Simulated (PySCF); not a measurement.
# Ions at one geometry of Ra(NH2)2

PySCF 2.14.0, RKS PBE0, Ra CRENBL with ECP78, N def2-SVP, H def2-SVP; non-relativistic Hamiltonian with scalar-relativistic core potentials where named; density fitting; no spin-orbit coupling; singlets restricted, open shells unrestricted. The geometry is relaxed for charge 0, singlet, vacuum:

```xyz
7

Ra    0.0000    0.0000   -0.2438
N     1.9708    0.1509    1.2755
H     1.9119    0.1592    2.2975
H     2.9761    0.2069    1.0961
N    -1.9708   -0.1509    1.2755
H    -1.9119   -0.1592    2.2975
H    -2.9761   -0.2069    1.0961
```

Energies count from the relaxed state; an electron taken off or put on is at rest in vacuum. Charges and spins are Mulliken's.

```
                     state  energy (eV)  spin squared  charge on Ra1 (e)  spin on Ra1 (e)  dipole about the centre of mass (D)
 charge 0, singlet, vacuum         0.00          0.00               0.98             0.00                                 5.88
charge +1, doublet, vacuum         6.46          0.77               1.38            -0.05                                 1.04
```

What does the state charge -1, doublet, vacuum give?

energy (eV) -0.31, spin squared 0.75, charge on Ra1 (e) 0.07, spin on Ra1 (e) 0.99, dipole about the centre of mass (D) 2.30.

With an electron taken off (doublet) the charges change, summed by element, by Ra +0.40 e, N +0.32 e, H +0.28 e. The vertical ionisation energy is 6.46 eV, against −ε(HOMO) = 4.70 eV of the relaxed state. The level lies 1.8 eV too high, as is usual for semilocal functionals and global hybrids, which keep a self-interaction error.

With an electron put on (doublet) the charges change, summed by element, by Ra -0.91 e, N +0.03 e, H -0.12 e. The vertical electron affinity is 0.31 eV, against −ε(LUMO) = 1.28 eV of the relaxed state. The basis has no diffuse functions, which an added electron needs. The added electron's level lies above zero.

Open shells may have lower solutions than those found.

Timing: 4 timed runs behind this (inputs of 7 atoms) needed 1.6 to 64 s of wall time each, on 2 threads of Arm Neoverse V1. The hosts were shared with other jobs.
